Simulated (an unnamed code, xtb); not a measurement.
# C4H9ClSi: which of two isomers lies lower

Structure X is `[SiH3][C@H]1C[C@@H](Cl)C1`, a singlet and structure Y is `[SiH3][C@H]1C[C@H](Cl)C1`, a singlet. Both are isolated molecules in the gas phase, relaxed with PBE-D3(BJ)/def2-SVP.

Quicker runs give these differences E(Y) − E(X): GFN2-xTB +0.18 kcal/mol; HF/STO-3G +0.71 kcal/mol (at GFN2-xTB geometries); r2SCAN-D4/def2-SVP +0.38 kcal/mol (at GFN2-xTB geometries).

Q: Estimate E(Y) − E(X) at the level CCSD(T)/def2-SVP + ΔMP2/def2-TZVPP.

A: Too close to call at this level: CCSD(T)/def2-SVP + ΔMP2/def2-TZVPP gives E(Y) − E(X) = +0.64 kcal/mol.

How the difference moves with the method:

| level | geometry | E(Y) − E(X) (kcal/mol) | departure from the last row (kcal/mol) | job, with rough time for the two |
| --- | --- | --- | --- | --- |
| GFN2-xTB | GFN2-xTB | +0.18 | −0.47 | optimisation |
| HF/STO-3G | GFN2-xTB | +0.71 | +0.07 | single point, 0.4 s |
| r2SCAN-D4/def2-SVP | GFN2-xTB | +0.38 | −0.26 | single point, 3.2 s |
| PBE-D3(BJ)/def2-SVP | PBE-D3(BJ)/def2-SVP | +0.57 | −0.07 | optimisation, 24 s |
| HF/def2-SVP | PBE-D3(BJ)/def2-SVP | +0.82 | +0.18 | part of the CCSD(T) run |
| MP2/def2-SVP | PBE-D3(BJ)/def2-SVP | +0.82 | +0.17 | part of the CCSD(T) run |
| CCSD(T)/def2-SVP | PBE-D3(BJ)/def2-SVP | +0.76 | +0.12 | single point |
| CCSD(T)/def2-SVP + ΔMP2/def2-TZVPP | PBE-D3(BJ)/def2-SVP | +0.64 |  | single point, 38 s |

As drawn, both hold the same kinds of bond in the same numbers.

The largest departure from CCSD(T)/def2-SVP + ΔMP2/def2-TZVPP is that of GFN2-xTB, 0.47 kcal/mol. The last row adds to CCSD(T) the change of the MP2 difference between the two basis sets, here −0.12 kcal/mol.

With thermal terms from frequencies at re-optimised GFN2-xTB minima (ideal gas, soft modes damped towards free rotors, one conformer each, 298.15 K, 1 atm): on the last row, ΔE + ΔZPE = +0.64, ΔH = +0.63, ΔG = +0.66 kcal/mol.

The correlated steps freeze 14 core orbitals. Programs: unnamed code, xtb 6.7.1; the last row on 2 threads of Intel(R) Xeon(R) 6975P-C (Granite Rapids) on a shared host.
